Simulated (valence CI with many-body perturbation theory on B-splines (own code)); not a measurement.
Values are calculated unless marked as measured or tabulated.
## Pa85+: what the settings do

Method: valence CI with perturbative core correlation (CI+MBPT): four valence electrons over a frozen Dirac-Fock core [He], a basis of 6 s, 6 p, 5 d, 3 f, 1 g functions for each j, with the one-electron correlation potential Σ1, the two-electron term Σ2, the three-electron term Σ3, Breit, model QED; selected CI, second order for the rest, scaled by the run's own slope (own B-spline code, finite nucleus).

The last digits are not significant, and no measured levels were compared; by estimate large intervals hold to a few tenths of a per cent, small ones and those within an open d or f shell to about a per cent.

The reference run has the lowest level (2s^2 2p1/2^2) J=0 and an ionisation energy of 30230.9 eV. Its largest variational space holds 7316 state functions.

Levels are named by their leading jj configuration (3d3/2^4 stands for four electrons in 3d with j = 3/2), which in mixed levels can hold well under half, so a name can repeat and another be missing. Letters in brackets count levels of one name in rising energy.

Changed runs:
A. box radius (bohr) 0.6787 → 0.99
B. highest l with Σ1, explicit Σ2 and valence Breit (higher l get mean screening factors) 3 → 1
C. correlating orbitals by l 3 3 3 2 1 → 4 4 0 0 0; Breit term on → off; QED terms on → off
D. correlating orbitals by l 3 3 3 2 1 → 2 2 1 1 0; natural orbitals for correlation on → off (bad on purpose)

Excitation energies of the reference run in eV, and shifts in cm⁻¹:

| Level | Reference | A | B | C | D |
| --- | --- | --- | --- | --- | --- |
| (2s^2 2p1/2 2p3/2) J=1 | 3779.4 | -9.2 | -913 | +398954 | -8380 |
| (2s^2 2p1/2 2p3/2) J=2 | 3796.2 | -9.2 | -633 | +527060 | -7298 |
| (2s 2p1/2^2 2p3/2) J=2 | 4212.6 | -10 | +172 | +473672 | -6104 |
| (2s 2p1/2^2 2p3/2) J=1 | 4330.3 | -10 | +1412 | +421272 | -1145 |
| (2s^2 2p3/2^2) J=2 | 7622.7 | -18 | -1008 | +823676 | -12681 |
| (2s^2 2p3/2^2) J=0 | 7708.7 | -19 | +57 | +682375 | -10764 |
| (2s 2p1/2 2p3/2^2) J=2 [a] | 7958.5 | -18 | -1166 | +823259 | -15037 |
| (2s 2p1/2 2p3/2^2) J=3 | 8004.9 | -18 | -590 | +1031957 | -12426 |
| (2s 2p1/2 2p3/2^2) J=0 | 8100.6 | -18 | +434 | +712470 | -8730 |
| (2s 2p1/2 2p3/2^2) J=1 [a] | 8130.3 | -19 | +410 | +807552 | -8726 |
| (2s 2p1/2 2p3/2^2) J=2 [b] | 8135.5 | -19 | +372 | +927480 | -7083 |
| (2s 2p1/2 2p3/2^2) J=1 [b] | 8142.3 | -19 | +963 | +801492 | -7765 |
| Ionisation energy (eV) | 30230.9 | -0.0012 | -0.3 | +89.5 | -2.5 |

Run times: 5 timed runs behind this needed 3.9 to 6.3 s of wall time each (median 4.4 s), on one thread of Arm Neoverse V1. The hosts were shared with other jobs.
